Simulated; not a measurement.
Consider the ligand exchange at the Si–C bond: `CBC[SiH2]S` + H₂Te → `S[SiH2][TeH]` + `CBC`.

Isolated molecules relaxed with PBE0-D4/def2-TZVP; ΔE leaves out vibrations. CCSD(T)/CBS is the MP2 limit (def2-TZVPP, def2-QZVPP) plus CCSD(T) − MP2 in def2-TZVPP, frozen cores. Functionals use def2-TZVPP. B3LYP here is the variant with VWN-RPA as its local correlation; programs differ in this. Elements past krypton have def2 core potentials. For Te outer-core shells are correlated without core-valence functions, which leaves a few kJ/mol of doubt a bond. Each species was taken in one conformer, which may not be the lowest.

`CBC[SiH2]S`:

Z-matrix (Å, degrees):
```
C
B 1 1.559
H 1 1.098 2 108.2
H 1 1.095 2 110.8 3 -114.4
H 1 1.092 2 115.5 3 121.1
C 2 1.552 1 123.0 3 -117.0
H 2 1.202 1 118.3 3 63.8
Si 6 1.878 2 106.8 1 -80.8
H 6 1.097 2 113.5 1 33.1
H 6 1.093 2 114.7 1 160.2
S 8 2.145 6 112.4 2 -38.3
H 8 1.487 6 110.1 2 -162.4
H 8 1.484 6 110.9 2 76.4
H 11 1.344 8 94.9 6 -54.9
```

H₂Te:

```xyz
3

Te    0.749   -0.168   -0.126
H    -0.445    0.570   -1.005
H    -0.304   -0.401    1.131
```

`S[SiH2][TeH]`:

```xyz
7

S     0.493    1.955    0.754
Si    0.408    0.152   -0.380
Te   -0.345   -1.718    1.092
H    -0.797    1.906    1.130
H    -0.525    0.230   -1.532
H     1.796   -0.021   -0.869
H    -1.031   -2.505   -0.196
```

`CBC`:

```xyz
10

C     0.340   -1.333    0.130
B    -0.463   -0.078   -0.324
C    -0.068    1.379    0.059
H     0.929   -1.639   -0.750
H    -0.289   -2.196    0.363
H     1.049   -1.160    0.942
H    -1.443   -0.243   -1.006
H    -0.257    2.110   -0.732
H     0.950    1.497    0.439
H    -0.748    1.662    0.879
```

```csv
species,B3LYP-D4 energy (Eh)
`CBC[SiH2]S`,-794.33097
H₂Te,-269.30767
`S[SiH2][TeH]`,-958.32213
`CBC`,-105.33327
```

(1) Work out ΔE.

Largest T1 diagnostic among the species: 0.011.

Results:

(1) ΔE = (-958.32213) + (-105.33327) − (-794.33097) − (-269.30767) = -0.01676 Eh = -44.0 kJ/mol. CCSD(T)/CBS gives -45.7 kJ/mol.

At CCSD(T), def2-SVP lies +12.8 kJ/mol from the extrapolated value and def2-TZVPP +8.6 kJ/mol. In def2-TZVPP, CCSD(T) changes the Hartree–Fock value by +12.5 kJ/mol (the triples alone add +0.9 kJ/mol) and MP2 changes it by +6.7 kJ/mol.

Wall-clock times of runs on species here (3 to 14 atoms): CCSD(T)/def2-SVP single point (4 runs), 0.25 to 9 s each on 2 to 4 threads; CCSD(T)/def2-QZVPP single point, 3 s on 2 threads; B3LYP-D4/def2-TZVPP single point (4 runs), 0.35 to 8.5 s each on 2 to 4 threads; MP2/def2-QZVPP single point (3 runs), 17 to 43 s each on 2 to 4 threads; CCSD(T)/def2-TZVPP single point (4 runs), 0.75 s to 17 min each on 2 to 4 threads; PBE0-D4/def2-TZVP vibrational analysis (4 runs), 1.5 s to 4.5 min each on 2 to 4 threads. They ran on Arm Neoverse V1 or Arm Neoverse V2 (where recorded). Some hosts were shared, so the times are rough. The program was a development build.
